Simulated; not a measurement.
Reactions of C$_{4}$H$_{5}$F (`C=C=C(C)F`).

Program: an electronic-structure code. Geometries: PBE0-D4/def2-TZVP. ΔE: electronic, gas phase. CCSD(T)/CBS is the MP2 limit (def2-TZVPP, def2-QZVPP) plus CCSD(T) − MP2 in def2-TZVPP, frozen cores. This one scheme is used for every species, atoms too. DFT in def2-TZVPP. B3LYP here is the variant with VWN-RPA as its local correlation; programs differ in this. Open shells (•) are unrestricted, without spin–orbit coupling. Spin–orbit coupling would lower the free atoms: a little for C, F. def2 core potentials past Kr. For Sn outer-core shells are correlated without core-valence functions, so the limit isn't a true one: a few kJ/mol of doubt a bond, and 10 to 20 or more in all where bonds break to atoms. Each species was taken in one conformer, which may not be the lowest.

| reaction | PBE0-D4 (kJ/mol) | r2SCAN-D4 (kJ/mol) | B3LYP-D4 (kJ/mol) | B2PLYP (kJ/mol) |
| --- | --- | --- | --- | --- |
| `C=C=C(C)F` + `[SH][Sn][Cl]` → `C[S][Sn][Cl]` + `C=C=CF` | 37 | 39 | 34 | 37 |
| `C=C=C(C)F` → `CC#CCF` | 8 | 13 | 8 | -3 |
| `C=C=C(C)F` + `F[SiH2]N[SiH2]Cl` → `CN([SiH2]F)[SiH2]Cl` + `C=C=CF` | 64 | 67 | 61 | 66 |
| `C=C=C(C)F` + CH₃NH₂ → `C=C=C(F)CN` + CH₄ | -6 | -8 | -7 | -6 |
| `C=C=C(C)F` + H₂S → `C=C=C(C)S` + H–F | -39 | -32 | -33 | -34 |
| `C=C=C(C)F` → `C=C=CF` + `[CH2]` (triplet) | 458 | 439 | 452 | 450 |
| `C=C=C(C)F` → `C#CCCF` | 24 | 28 | 23 | 10 |
| `C=C=C(C)F` + CH₃OH → `C=C=C(C)OC` + H–F | -10 | -6 | -7 | -6 |
| `C=C=C(C)F` + NH₃ → `C=C=C(N)F` + CH₄ | 10 | 8 | 10 | 12 |
| `C=C=C(C)F` → 4 C• + F• + 5 H• | 4263 | 4241 | 4227 | 4184 |

Problem. Give the CCSD(T)/CBS values in the same order. (Estimate.)

Solution. The program gave: 36, -2, 63, -7, -46, 459, 4, -16, 20, 4202 kJ/mol.

Largest T1 diagnostic: 0.015, for `C[S][Sn][Cl]`.

Wall times of runs on species here (2 to 14 atoms): PBE0-D4/def2-TZVPP single point (19 runs), 0.15 to 7.5 s each on 2 to 4 threads, plus one NVIDIA H100 GPU for one of the runs; PBE0-D4/def2-TZVP vibrational analysis (14 runs), 1.2 s to 4.5 min each on 2 to 4 threads. They ran on various AMD EPYC, Arm Neoverse and Intel Xeon processors (where recorded). Some hosts and some GPUs were shared with other jobs. The program was a development build.
